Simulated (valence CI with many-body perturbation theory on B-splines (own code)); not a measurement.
**Missing levels of Ts⁷⁶⁺**

Computed by relativistic CI+MBPT: five valence electrons over a frozen Dirac-Fock core [Kr], radial functions for each j: 7 s, 7 p, 8 d, 6 f, 4 g, 1 h, with the one-electron correlation potential Σ1, the two-electron term Σ2, the three-electron term Σ3, Breit, model QED; selected CI, second order for the rest, scaled by the run's own slope (own B-spline code, finite nucleus).

No measured spectrum was set against this ion. As an estimate, large intervals hold to a few tenths of a per cent, small ones and those within an open d or f shell to about a per cent. Excitations out of the core, of the other parity, are not computed and may begin above about 273 eV (a cautious bound); beyond it only levels of the ground parity were kept, without lifetimes. The start configuration was taken from a lighter ion of the sequence.

| Level | E (eV) |
| --- | --- |
| (4d3/2^4 4d5/2) J=5/2 | 0.00 |
| (4d3/2^3 4d5/2^2) J=5/2 [a] | 185.07 |
| (4d3/2^3 4d5/2^2) J=7/2 [a] | ? |
| (4d3/2^3 4d5/2^2) J=11/2 | ? |
| (4d3/2^3 4d5/2^2) J=3/2 [a] | 194.69 |
| (4d3/2^3 4d5/2^2) J=9/2 | 198.66 |
| (4d3/2^3 4d5/2^2) J=5/2 [b] | 201.83 |
| (4d3/2^3 4d5/2^2) J=7/2 [b] | 204.57 |
| (4d3/2^3 4d5/2^2) J=1/2 | 206.08 |
| (4d3/2^3 4d5/2^2) J=3/2 [b] | 219.46 |
| (4d3/2^2 4d5/2^3) J=5/2 [a] | 377.13 |
| (4d3/2^2 4d5/2^3) J=7/2 [a] | 384.11 |
| (4d3/2^2 4d5/2^3) J=11/2 | ? |
| (4d3/2^2 4d5/2^3) J=9/2 [a] | ? |
| (4d3/2^2 4d5/2^3) J=13/2 | ? |
| (4d3/2^2 4d5/2^3) J=1/2 [a] | ? |
| (4d3/2^2 4d5/2^3) J=3/2 [a] | 390.91 |
| (4d3/2^2 4d5/2^3) J=5/2 [b] | 391.36 |
| (4d3/2^2 4d5/2^3) J=9/2 [b] | 395.64 |
| (4d3/2^2 4d5/2^3) J=7/2 [b] | 397.27 |

Levels are named by their leading jj configuration (3d3/2^4 stands for four electrons in 3d with j = 3/2), which in mixed levels can hold well under half, so a name can repeat and another be missing. Letters in brackets count levels of one name in rising energy.

Task: The levels stand in rising order. What does the calculation give for the missing energies?

Result: (4d3/2^3 4d5/2^2) J=7/2 [a] 193.09; (4d3/2^3 4d5/2^2) J=11/2 194.46; (4d3/2^2 4d5/2^3) J=11/2 384.69; (4d3/2^2 4d5/2^3) J=9/2 [a] 385.97; (4d3/2^2 4d5/2^3) J=13/2 388.80; (4d3/2^2 4d5/2^3) J=1/2 [a] 389.62.

The calculation behind this took 2.2 min on one thread of Intel Xeon at 2.3 GHz. The host was shared with other jobs.
